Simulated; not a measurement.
Reactions of ClH₈N₃Si₂, SMILES `N[SiH2]N[SiH](N)Cl`.

Program: an electronic-structure code. Geometries: PBE0-D4/def2-TZVP. ΔE: electronic, gas phase. CCSD(T)/CBS is the MP2 limit (def2-TZVPP, def2-QZVPP) plus CCSD(T) − MP2 in def2-TZVPP, frozen cores. This one scheme is used for every species. Elements past krypton have def2 core potentials. For In outer-core shells are correlated without core-valence functions, which leaves a few kJ/mol of doubt a bond. One conformer a species, not always the lowest. Close contacts that the SMILES don't draw, and that count in the energies: In···N 2.39 Å in `N[SiH2][NH][InH2]`.

(1) Order these by ΔE at CCSD(T)/CBS, lowest first. (An estimate is asked.)
A. `N[SiH2]N[SiH](N)Cl` + `C[S][InH2]` → `CS[SiH](N)Cl` + `N[SiH2][NH][InH2]`
B. `N[SiH2]N[SiH](N)Cl` + `NCN` → `N[SiH](N)Cl` + `NCN[SiH2]N`
C. `N[SiH2]N[SiH](N)Cl` + `O[BH][AlH][F]` → `N[SiH](Cl)BO` + `N[SiH2][NH][AlH][F]`
D. `N[SiH2]N[SiH](N)Cl` + `CC(=O)O` → `N[SiH2]N[SiH](N)O` + `CC(=O)Cl`
E. `N[SiH2]N[SiH](N)Cl` + H₂O → `N[SiH](O)Cl` + `N[SiH2]N`
F. `N[SiH2]N[SiH](N)Cl` + `CO[SiH2]Cl` → `N[SiH2]N[SiH2]Cl` + `NCO[SiH2]Cl`
G. `N[SiH2]N[SiH](N)Cl` + `N[Si](O)(F)F` → `N[SiH2]O[Si](N)(F)F` + `N[SiH](N)Cl`

Largest T1 diagnostic: 0.015, for `CC(=O)O`.

Answers

(1) G (-0.55 eV), C (-0.39 eV), E (-0.26 eV), B (+0.13 eV), D (+0.36 eV), A (+0.53 eV), F (+1.18 eV).

Wall times of runs on species here (3 to 15 atoms): PBE0-D4/def2-TZVPP single point (21 runs), 0.2 to 6 s each on 2 to 4 threads, plus one NVIDIA H100 GPU for 3 of the runs; PBE0-D4/def2-TZVP vibrational analysis (14 runs), 0.8 s to 4.5 min each on 2 to 4 threads. They ran on various AMD EPYC and Arm Neoverse processors (where recorded). Some hosts and some GPUs were shared with other jobs. The program was a development build.
